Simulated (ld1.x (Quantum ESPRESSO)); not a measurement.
## uranium, PAW: configuration errors across variants

- Element: uranium (U)
- Generator: ld1.x (Quantum ESPRESSO) 7.5
- Type: PAW
- Functional: BLYP
- Relativity: non-relativistic
- Frozen core: [Xe] 4f14
- Valence charge: 24
- Reference configuration: 5d10 5f4 6s2 6p6 6d0 7s2 7p0
- Partial waves: 6s (bound): rcut 2.20, rcutus 2.45 bohr; 7s (bound): rcut 2.20, rcutus 2.45 bohr; 6p (bound): rcut 2.50, rcutus 3.30 bohr; 7p (bound, empty): rcut 2.50, rcutus 3.30 bohr; 5d (bound): rcut 1.30, rcutus 1.60 bohr; 6d (bound, empty): rcut 1.30, rcutus 1.60 bohr; 5f (bound): rcut 1.50, rcutus 1.80 bohr; 5f channel at 0.2 Ry: rcut 1.50, rcutus 1.80 bohr
- Local potential: all-electron potential smoothed inside 1.40 bohr (lloc = -1)
- Core correction: Bessel-smoothed model core inside 1.45 bohr
- Augmentation charge: PSQ, inside the norm-conserving radii

All-electron excitation energies from the reference (eV): (1) 5d10 5f3 6s2 6p6 6d1 7s2 7p0 4.578; (2) 5d10 5f3 6s2 6p6 6d1 7s1 7p0 10.086; (3) 5d10 5f3 6s2 6p6 6d1 7s0 7p0 20.424; (4) 5d10 5f3 6s2 6p6 6d1 7s1 7p1 6.651.

The overlap operator is not positive definite (basis up to 400 Ry) in “base”, “local potential all-electron potential smoothed inside 1.48 bohr (lloc = -1)”, “local potential all-electron potential smoothed inside 2.30 bohr (lloc = -1)”, “local potential all-electron potential smoothed inside 2.68 bohr (lloc = -1)”, “local potential all-electron potential smoothed inside 3.36 bohr (lloc = -1)”. Such files are unfit for use, however small their errors in these radial tests.

Tests that are not counted but printed errors over 1 eV. “local potential all-electron potential smoothed inside 1.48 bohr (lloc = -1)”: 5d10 5f3 6s2 6p6 6d1 7s0 7p0 (an occupied level unbound or not found, printed error -4.9 eV); 5d10 5f3 6s2 6p6 6d1 7s1 7p0 (solver errors, printed error -4.3 eV); 1 more. “local potential all-electron potential smoothed inside 3.36 bohr (lloc = -1)”: 5d10 5f3 6s2 6p6 6d1 7s2 7p0 (solver errors, printed error -5149 eV).

1 further variants failed, have other tests or too few solved ones, and are left out.

Errors AE − PS in meV (a dash: test not solved or not reliable):

```csv
change,(1),(2),(3),(4),bound ghosts
base,-188,-202,-242,-192,not determined (overlap not positive)
local potential all-electron potential smoothed inside 1.48 bohr (lloc = -1),–,–,–,–,not determined (overlap not positive)
local potential all-electron potential smoothed inside 2.30 bohr (lloc = -1),–,–,–,–,not determined (overlap not positive)
local potential all-electron potential smoothed inside 2.68 bohr (lloc = -1),–,–,–,–,not determined (overlap not positive)
local potential all-electron potential smoothed inside 3.36 bohr (lloc = -1),–,–,–,–,not determined (overlap not positive)
```

Q: Give the same row for: local potential all-electron potential smoothed inside 3.78 bohr (lloc = -1).

A: –, –, –, –; bound ghosts: none. Not counted: 5d10 5f3 6s2 6p6 6d1 7s2 7p0 (solver errors, printed error -5146 eV); 5d10 5f3 6s2 6p6 6d1 7s1 7p0 (solver errors, printed error -5141 eV).

Timing: 6 timed runs behind this needed 2.9 to 5.7 s of wall time each (median 3.9 s), on one thread (processor not recorded).
